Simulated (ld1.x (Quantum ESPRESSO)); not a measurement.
# Building the ultrasoft potential for O (Z = 8) (PBE, scalar-relativistic).

Input for ld1.x (Quantum ESPRESSO) 7.5:

```
&input
   title='O', zed=8., rel=1, dft='PBE', iswitch=3,
   config='[He] 2s2 2p3 3d-2',
   nld=3, rlderiv=2.15, eminld=-5.0, emaxld=5.0, deld=0.02
 /
 &inputp
   pseudotype=3, tm=.true., lloc=-1, rcloc=1.85,
   nlcc=.true., new_core_ps=.true.,
   file_pseudopw='O.UPF', file_wfcaegen='ae.wfc', file_wfcncgen='nc.wfc', file_beta='beta', file_chi='chi', file_wfcusgen='us.wfc'
 /
6
2S  1  0   2.00   0.00  0.70  0.95  0.0
2S  1  0   0.00  -2.20  0.70  0.95  0.0
2P  2  1   3.00   0.00  1.50  1.95  0.0
2P  2  1   0.00   0.75  1.50  1.95  0.0
3D  3  2  -2.00  -0.05  1.30  1.80  0.0
3D  3  2  -2.00   2.60  1.30  1.80  0.0
 &test
   configts(1)='2s2 2p3'
 /
```

Command:

```bash
ld1.x < O.in > O.out
```

The program printed (shortened: banner, matrices, multipoles, cross overlaps and the repeated all-electron block are left out):

```
Program LD1 v.7.5
     --------------------------- All-electron run ----------------------------

     O
     scalar relativistic calculation

     atomic number is  8.00
     dft =PBE   lsd =0 sic =0 latt =0  beta=0.20 tr2=1.0E-14
     Exchange-correlation= PBE
                           (   1   4   3   4   0   0   0)
     mesh =1095 r(mesh) =  99.04343 a.u. xmin = -7.00 dx = 0.01250
     1 Ry =  13.60569312 eV, c = 137.03599908

     n l     nl                  e(Ry)          e(Ha)          e(eV)
     1 0     1S 1( 2.00)       -39.2164       -19.6082      -533.5659
     2 0     2S 1( 2.00)        -2.9152        -1.4576       -39.6637
     2 1     2P 1( 3.00)        -1.7970        -0.8985       -24.4501

     final scf error:  5.6E-15 reached in  20 iterations

     Etot =    -148.796508 Ry,     -74.398254 Ha,   -2024.479621 eV

     Ekin =     148.639509 Ry,      74.319755 Ha,    2022.343546 eV
     Encl =    -345.342767 Ry,    -172.671384 Ha,   -4698.627716 eV
     Eh   =      63.571292 Ry,      31.785646 Ha,     864.931491 eV
     Exc  =     -15.664541 Ry,      -7.832271 Ha,    -213.126942 eV

     normalization and overlap integrals

     s(1S/1S) =  1.000000  <r> =   0.1995  <r2> =    0.0538  r(max) =   0.1298
     s(2S/2S) =  1.000000  <r> =   1.0844  <r2> =    1.4128  r(max) =   0.8569
     s(2P/2P) =  1.000000  <r> =   1.1098  <r2> =    1.5738  r(max) =   0.7851

     ------------------------ End of All-electron run ------------------------

     --------------------- Generating US pseudopotential ---------------------

      Generating local potential from pseudized AE potential:
      Matching radius rcloc =   1.8500

      Local pseudo, rcloc= 1.860 Estimated cut-off energy=     6.73 Ry

      Computing core charge for nlcc:

       r > 0.34 : true rho core
      Core charge pseudized with two Bessel functions
      Integrated core pseudo-charge :   1.34

      Wfc   2S  rcut= 0.702  Using Troullier-Martins method
      Wfc-us  2S rcutus= 0.947  Estimated cut-off energy=    50.73 Ry

      Wfc   2S  rcut= 0.702  Using Troullier-Martins method
      Wfc-us  2S rcutus= 0.947  Estimated cut-off energy=    52.15 Ry

      Wfc   2P  rcut= 1.485  Using Troullier-Martins method
      Wfc-us  2P rcutus= 1.955  Estimated cut-off energy=    21.51 Ry

      Wfc   2P  rcut= 1.485  Using Troullier-Martins method
      Wfc-us  2P rcutus= 1.955  Estimated cut-off energy=    43.29 Ry

      Wfc   3D  rcut= 1.311  Using Troullier-Martins method
      Wfc-us  3D rcutus= 1.814  Estimated cut-off energy=    31.59 Ry

      Wfc   3D  rcut= 1.311  Using Troullier-Martins method
      Wfc-us  3D rcutus= 1.814  Estimated cut-off energy=    35.84 Ry

     ------------------- End of pseudopotential generation -------------------

     Computing logarithmic derivative in   2.14755
     Computing logarithmic derivative in   2.14755
     Computing the partial wave expansion
     R is outside the sphere for l=    0 j= 0.00
     R is outside the sphere for l=    0 j= 0.00
     R is outside the sphere for l=    1 j= 0.00
     R is outside the sphere for l=    1 j= 0.00
     R is outside the sphere for l=    2 j= 0.00
     R is outside the sphere for l=    2 j= 0.00

     ---------------------- Testing the pseudopotential ----------------------

     O
     scalar relativistic calculation

     atomic number is  8.00   valence charge is  6.00
     dft =PBE   lsd =0 sic =0 latt =0  beta=0.20 tr2=1.0E-14
     mesh =1095 r(mesh) =  99.04343 xmin = -7.00 dx = 0.01250

     n l     nl             e AE (Ry)        e PS (Ry)    De AE-PS (Ry)
     1 0     2S   1( 2.00)       -2.91523       -2.91523       -0.00000
     2 1     2P   1( 3.00)       -1.79705       -1.79705        0.00000

     eps = 3.0E-16  iter =  3

     Etot =    -148.796508 Ry,     -74.398254 Ha,   -2024.479621 eV
     Etotps =   -34.707263 Ry,     -17.353631 Ha,    -472.216365 eV

     Ekin =       8.768636 Ry,       4.384318 Ha,     119.303367 eV
     Encl =     -53.371784 Ry,     -26.685892 Ha,    -726.160120 eV
     Ehrt =      20.589390 Ry,      10.294695 Ha,     280.132925 eV
     Ecxc =     -10.272088 Ry,      -5.136044 Ha,    -139.758875 eV
     (Ecc =      -4.430310 Ry,      -2.215155 Ha,     -60.277433 eV)
     Epseu=      -0.421416 Ry,      -0.210708 Ha,      -5.733662 eV

     ---------------------- End of pseudopotential test ----------------------
```

A Bessel basis up to 400 Ry misses an occupied level by 0.43 Ry, so cutoffs and ghosts were not judged. Its overlap operator is not positive definite in a basis up to 400 Ry (lowest eigenvalue s -0.47), so the file is unfit for use: the generalised eigenproblem breaks down once the basis is large enough, and its test numbers describe a broken file.

Generation and configuration tests took about 1.1 s on one core of a shared server CPU.
